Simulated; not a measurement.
Values are calculated unless marked as measured or tabulated.
Task: The mean radii <r> (bohr) of the occupied orbitals of an atom or ion are listed with their occupations. Level of theory: scalar-relativistic Kohn-Sham, PBE, spin-unpolarised, spherical densities, finite nucleus; Fermi nuclear charge, rms radius of each element as measured or else 0.836 A^(1/3) + 0.57 fm (a radial shooting solver on a logarithmic mesh with Libxc functionals).

| orbital | occ. | <r> |
|---|---|---|
| 1s | 2 | 0.01161 |
| 2s | 2 | 0.04839 |
| 2p | 6 | 0.04648 |
| 3s | 2 | 0.1200 |
| 3p | 6 | 0.1242 |
| 4p | 1 | 0.2395 |

Name the element and its charge.

Result: Z = 102, nobelium, charge +83: No83+ in [Ar] 4p1. The 1s radius gives Z: for a bare nucleus <r> = (2 gamma + 1)/(2Z) with gamma = sqrt(1 - (Z/c)^2), 0.01145 bohr for Z = 102, and screening makes it slightly larger (0.01161 here). The occupations add up to 19, and the charge is Z minus that.

The run behind this needed 0.06 s (wall time) on one thread (processor not recorded).
